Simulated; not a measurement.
Gas-phase electronic energies from the program, PBE0-D4/def2-TZVP geometries. CCSD(T)/CBS is the MP2 limit (def2-TZVPP, def2-QZVPP) plus CCSD(T) − MP2 in def2-TZVPP, frozen cores. One conformer a species, not always the lowest.

Consider the formal exchange of groups at the Si–Si bond: `[SiH3][SiH]1BN1` + `FCO[SiH3]` → `FCO[SiH2][SiH3]` + `B1N[SiH2]1`.

| species | SCS-MP2/def2-TZVPP energy (Eh) |
| --- | --- |
| `[SiH3][SiH]1BN1` | -661.09901 |
| `FCO[SiH3]` | -504.92916 |
| `FCO[SiH2][SiH3]` | -795.16219 |
| `B1N[SiH2]1` | -370.86137 |

**Question.** Work out ΔE.

**Answer.** ΔE = (-795.16219) + (-370.86137) − (-661.09901) − (-504.92916) = 0.00461 Eh = +12.1 kJ/mol. CCSD(T)/CBS gives +9.8 kJ/mol.

Largest T1 diagnostic among the species: 0.015.

Wall times of runs on species here: PBE0-D4/def2-TZVP vibrational analysis (3 runs), 46 s to 3.1 min each. They ran on 2 threads of Arm Neoverse V1. Shared hosts; development build.
